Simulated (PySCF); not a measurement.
Someone meant to run B3LYP/6-31G*, IEF-PCM(water) in PySCF on HBF, charge +1, singlet, at a GFN2-xTB geometry (a state made from the parent by changing its charge).

Here is a job for PySCF.
```python
from pyscf import gto, scf, dft, solvent

mol = gto.M(
    atom='''
B    -0.000000   -0.000000   -0.640345
F     0.000000    0.000000    0.557288
H    -0.000000   -0.000000   -1.813872
''',
    basis='6-31g*',
    charge=1,
    spin=0,
    verbose=4,
)

mf = dft.RKS(mol)
mf.xc = 'b3lyp'
mf = mf.PCM()
mf.with_solvent.method = 'IEFPCM-SMD'
mf.with_solvent.eps = 78.3553
mf.kernel()
```

It wrote (shortened):

```
level_shift factor = 0
DIIS = <class 'pyscf.scf.diis.CDIIS'>
diis_start_cycle = 1
diis_space = 8
diis_damp = 0
SCF conv_tol = 1e-09
SCF conv_tol_grad = None
SCF max_cycles = 50
direct_scf = True
direct_scf_tol = 1e-13
XC library pyscf.dft.libxc version 7.1.2
    S. Lehtola, C. Steigemann, M. J. T. Oliveira, and M. A. L. Marques,  SoftwareX 7, 1–5 (2018)
XC functionals = b3lyp
    P. J. Stephens, F. J. Devlin, C. F. Chabalowski, and M. J. Frisch,  J. Phys. Chem. 98, 11623 (1994)
radial grids:
    Treutler-Ahlrichs [JCP 102, 346 (1995); DOI:10.1063/1.469408] (M4) radial grids

becke partition: Becke, JCP 88, 2547 (1988); DOI:10.1063/1.454033
pruning grids: <function nwchem_prune>
grids dens level: 3
symmetrized grids: False
atomic radii adjust function: <function treutler_atomic_radii_adjust>
small_rho_cutoff = 0
******** <class 'pyscf.solvent.pcm.PCM'> (In testing) ********

WARN: PCM is an experimental feature. It is still in testing.
Features and APIs may be changed in the future.

lebedev_order = 29 (302 grids per sphere)
eps = 78.3553
frozen = False
Set gradient conv threshold to 3.16228e-05
Initial guess from minao.
tot grids = 38120
Traceback (most recent call last):
  File "input.py", line 20, in <module>
  File "<string>", line 2, in kernel
  File "site-packages/pyscf/scf/hf.py", line 2099, in scf
  File "site-packages/pyscf/scf/hf.py", line 132, in kernel
  File "site-packages/pyscf/solvent/_attach_solvent.py", line 88, in get_veff
  File "site-packages/pyscf/solvent/ddcosmo.py", line 764, in kernel
  File "site-packages/pyscf/solvent/pcm.py", line 470, in _get_vind
  File "site-packages/pyscf/solvent/pcm.py", line 445, in build
RuntimeError: Unknown implicit solvent model: IEFPCM-SMD
```

**Question.** What went wrong, and how is it mended?

**Answer.** The model's name is misspelt. The program stops before any SCF cycle: `RuntimeError: Unknown implicit solvent model: IEFPCM-SMD`. Mend: 'IEF-PCM'.
```diff
 mf = mf.PCM()
-mf.with_solvent.method = 'IEFPCM-SMD'
+mf.with_solvent.method = 'IEF-PCM'
 mf.with_solvent.eps = 78.3553
```
The mended run converges to -125.07009 Eh.
